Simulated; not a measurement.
The numbers below are computed, except where a source is named.
Bh IV, 104 electrons, occupied as [Xe] 4f14 5d10 5f14 6s1.5 6p6 6d4 6f0.5 (fractional occupations, a model configuration).

Level of theory: Dirac Kohn-Sham, PBE, spin-unpolarised, spherical densities, point nucleus; open shells are shared between the two j in proportion to 2j + 1 (a radial shooting solver on a logarithmic mesh with Libxc functionals).

Energy parts (eV):
total: -1139643.55
kinetic: 1574955.76
electron-nucleus: -3105865.47
Hartree: 408714.74
exchange-correlation: -17448.58

Orbitals (lengths in bohr, moments of r in powers of bohr; r(90%) holds 90 % of the orbital's charge):
orbital,occ.,eigenvalue (eV),r(90%),<r^4>,<1/r>,<r^2>
1s1/2,2,-170201.5,0.0201,8.184e-08,169.7,0.0001634
2s1/2,2,-33853.11,0.0703,0.00001016,44.62,0.002345
2p1/2,2,-32751.89,0.0599,5.511e-06,44.30,0.001551
2p3/2,4,-24331.24,0.0767,0.00001446,27.21,0.002705
3s1/2,2,-8966.092,0.171,0.0003646,15.74,0.01541
3p1/2,2,-8475.488,0.164,0.0003008,15.57,0.01362
3p3/2,4,-6459.847,0.195,0.0006036,11.02,0.01962
3d3/2,4,-5750.955,0.173,0.0003670,10.92,0.01444
3d5/2,6,-5388.807,0.181,0.0004403,10.19,0.01597
4s1/2,2,-2511.865,0.356,0.006942,6.704,0.06965
4p1/2,2,-2283.508,0.355,0.006828,6.564,0.06829
4p3/2,4,-1720.009,0.412,0.01250,5.014,0.09296
4d3/2,4,-1380.188,0.411,0.01208,4.845,0.08907
4d5/2,6,-1285.362,0.426,0.01404,4.584,0.09625
4f5/2,6,-838.1590,0.412,0.01204,4.362,0.08409
4f7/2,8,-810.8277,0.419,0.01292,4.264,0.08729
5s1/2,2,-641.4623,0.699,0.1055,3.070,0.2754
5p1/2,2,-544.0242,0.721,0.1187,2.946,0.2899
5p3/2,4,-389.1799,0.839,0.2189,2.345,0.3934
5d3/2,4,-251.6975,0.917,0.3081,2.134,0.4564
5d5/2,6,-229.3582,0.956,0.3637,2.027,0.4954
5f5/2,6,-71.6929,1.25,1.085,1.603,0.7828
5f7/2,8,-67.5684,1.28,1.212,1.560,0.8245
6s1/2,1.5,-130.8825,1.48,2.112,1.321,1.222
6p1/2,2,-98.7746,1.62,3.023,1.200,1.445
6p3/2,4,-70.1136,1.96,6.470,0.9482,2.108
6d3/2,1.6,-35.0891,2.65,21.11,0.7102,3.664
6d5/2,2.4,-32.7680,2.79,25.95,0.6702,4.066
6f5/2,0.214286,-11.5025,6.05,546.7,0.2978,18.65
6f7/2,0.285714,-11.4206,6.11,569.0,0.2941,19.08

The highest occupied level is 6f7/2 at -11.421 eV. The density falls to 0.001 e/bohr^3 at r = 3.99 bohr.

Run time: the calculation behind this took 0.32 s (wall time) on one thread (processor not recorded).
